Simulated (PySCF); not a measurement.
# A survey of 29Si NMR shifts

- NMR shieldings at PBE0/pcSseg-1/GIAO
- geometry: GFN2-xTB
- program: PySCF 2.14.0 with density-fitted response routines
- fast rotation and ring inversion assumed for equivalent nuclei, one computed conformer, gas phase, relativity neglected

Shieldings were converted by a linear fit to measured shifts: 29Si (scatter 8.9 ppm rms, 25.8 ppm with the 6 outliers that the fit left out vs TMS, solution or neat liquid). Occasional misses reach two or three times the rms, and more in compound classes unlike the fitted ones.

Give the 29Si shifts of `C=C(C#N)C[SiH2]C(=O)O`, `C[SiH2]N[SiH2]CCC#N`, `C[SiH](C)[SiH3]`, `N[SiH2][SiH2]Nc1ccccc1`, `[SiH3]N[SiH]([SiH3])[SiH3]`.

## Answers


```csv
compound,environment,δ (ppm)
C=C(C#N)C[SiH2]C(=O)O,"silicon bonded to 2 C, 2 H",-55.6
[CH3:1][SiH2:2][NH:3][SiH2:4][CH2:5][CH2:6][C:7]#[N:8],"Si2: silicon bonded to C, N, 2 H",-32.5
[CH3:1][SiH2:2][NH:3][SiH2:4][CH2:5][CH2:6][C:7]#[N:8],"Si4: silicon bonded to C, N, 2 H",-34.0
[CH3:1][SiH:2]([CH3:3])[SiH3:4],"Si2: silicon bonded to 2 C, Si, H",-45.5
[CH3:1][SiH:2]([CH3:3])[SiH3:4],"Si4: silicon bonded to Si, 3 H",-103.4
[NH2:1][SiH2:2][SiH2:3][NH:4][c:5]1[cH:6][cH:7][cH:8][cH:9][cH:10]1,"Si2: silicon bonded to N, Si, 2 H",-56.8
[NH2:1][SiH2:2][SiH2:3][NH:4][c:5]1[cH:6][cH:7][cH:8][cH:9][cH:10]1,"Si3: silicon bonded to N, Si, 2 H",-59.0
[SiH3:1][NH:2][SiH:3]([SiH3:4])[SiH3:5],"Si3: silicon bonded to N, 2 Si, H",-40.6
[SiH3:1][NH:2][SiH:3]([SiH3:4])[SiH3:5],"Si1: silicon bonded to N, 3 H",-53.4
[SiH3:1][NH:2][SiH:3]([SiH3:4])[SiH3:5],"Si4/5: silicon bonded to Si, 3 H (×2)",-105.6
```

Cost: 5 timed runs behind this (PBE0/pcSseg-1 NMR shielding; inputs of 14 to 22 atoms) took 12 s to 2.3 min of wall time each (median 33 s), on one thread of various Arm Neoverse and Intel Xeon processors. The hosts were shared with other jobs, which can slow a run.
